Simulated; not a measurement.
B3+, 2 electrons, occupied as 1s1 2p1 (not the ground configuration). Calculated with a radial shooting solver on a logarithmic mesh with Libxc functionals: non-relativistic Kohn-Sham, SOGGA, spin-polarised, spherical densities, point nucleus; open shells are filled with parallel spins first.

Radial electron density D(r) = 4 pi r^2 rho(r):

```
   r/bohr * D(r) (the largest magnitude, 2.71, reaches the edge; | marks zero)
   0.0155 | *
  0.01733 |  *
  0.01923 |  *
  0.02151 |   *
  0.02387 |   *
   0.0267 |    *
  0.02986 |      *
  0.03314 |       *
  0.03706 |         *
  0.04113 |          *
    0.046 |            *
  0.05104 |               *
  0.05709 |                 *
  0.06335 |                    *
  0.07085 |                        *
  0.07925 |                           *
  0.08794 |                               *
  0.09836 |                                   *
   0.1091 |                                       *
   0.1221 |                                           *
   0.1355 |                                               *
   0.1515 |                                                  *
   0.1681 |                                                    *
    0.188 |                                                      *
   0.2103 |                                                      *
   0.2334 |                                                     *
    0.261 |                                                   *
   0.2896 |                                                *
    0.324 |                                            *
   0.3595 |                                       *
   0.4021 |                                  *
   0.4461 |                              *
    0.499 |                         *
   0.5582 |                      *
   0.6193 |                   *
   0.6927 |                  *
   0.7686 |                 *
   0.8597 |                *
    0.954 |                *
    1.067 |               *
    1.184 |              *
    1.324 |            *
    1.481 |          *
    1.644 |       *
    1.838 |     *
     2.04 |   *
    2.282 | *
    2.532 |*
    2.832 |*
    3.142 *
    3.514 *
    3.931 *
    4.362 *
```

D(r) has 1 maximum, at r = 0.205 bohr.

Timing: the calculation behind this took 0.08 s (wall time) on one thread (processor not recorded).
